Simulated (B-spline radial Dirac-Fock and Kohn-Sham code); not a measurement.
The computed values come from a radial atomic solver: Dirac-Fock ΔSCF + Breit + QED. Electron correlation is not included.

**Question.** Identify the element and charge state from the binding energies below (tabulated ground configuration; the least bound level is included).

```csv
level,binding energy (eV)
1s,4652.0
2s,654.0
2p1/2,558.7
2p3/2,554.2
3s,178.7
3p,155.8
```

**Answer.** Sc⁷⁺: Z = 21 with 14 electrons, [Ne] 3s2 3p2. The hydrogen-like estimate √(E/Ry) = 18.5 for the K level lies 2.5 below Z; the outermost level, at 155.8 eV, fixes the charge.

**Question.** An atom or ion in its tabulated ground configuration has these computed binding energies (the last is its least bound level). Which is it?

```csv
level,binding energy (eV)
1s,45188.1
2s,9845.4
2p1/2,9482.3
2p3/2,8989.2
3s,3939.4
3p,3748.7
```

**Answer.** Pr⁴⁶⁺: Z = 59 with 13 electrons, [Ne] 3s2 3p1. The hydrogen-like estimate √(E/Ry) = 57.6 for the K level lies 1.4 below Z (screening lowers it, relativity raises it); the outermost level, at 3748.7 eV, fixes the charge.

**Question.** An atom or ion in its tabulated ground configuration has these computed binding energies (the last is its least bound level). Which is it?

```csv
level,binding energy (eV)
2p3/2,21908.9
3p3/2,5771.0
4p1/2,1954.0
4d3/2,1207.6
5p3/2,354.7
5d5/2,207.4
5f,59.90
```

**Answer.** No⁴⁺: Z = 102 with 98 electrons, [Rn] 5f12.

**Question.** An atom or ion in its tabulated ground configuration has these computed binding energies (the last is its least bound level). Which is it?

```
level  binding energy (eV)
   3s               2833.9
3d3/2               1879.1
4d3/2                267.9
5p3/2                46.77
4f5/2                40.91
   5d                 7.55
   6s                 6.90
```

**Answer.** W: Z = 74 with 74 electrons, [Xe] 4f14 5d4 6s2.

**Question.** An atom or ion in its tabulated ground configuration has these computed binding energies (the last is its least bound level). Which is it?

```tsv
level	binding energy (eV)
2s	5288.9
2p1/2	4956.8
3p1/2	1203.8
3d5/2	902.9
4p1/2	416.2
4p3/2	404.3
4d	324.7
```

**Answer.** Te¹⁴⁺: Z = 52 with 38 electrons, [Kr] 4d2.
